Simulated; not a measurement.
Values are calculated unless marked as measured or tabulated.
Species: S. Configuration: [He] 2s2 2p5.75 3s2 3p4.25 (fractional occupations, a model configuration). Code: a radial shooting solver on a logarithmic mesh with Libxc functionals. Model: non-relativistic Kohn-Sham, TPSS, spin-polarised, spherical densities, point nucleus; open shells are filled with parallel spins first; meta-GGA in the generalised Kohn-Sham scheme.

X-ray form factor f0, the Fourier transform of the density (f0(0) = 16):

sin(theta)/lambda (1/angstrom),f0 (electrons)
0.05,15.488
0.1,14.183
0.15,12.574
0.2,11.063
0.25,9.833
0.3,8.903
0.4,7.681
0.5,6.853
0.6,6.121
0.8,4.723
1,3.540
1.25,2.522
1.5,1.932
2,1.408

Run time: the calculation behind this took 0.12 s of wall time on one thread (processor not recorded).
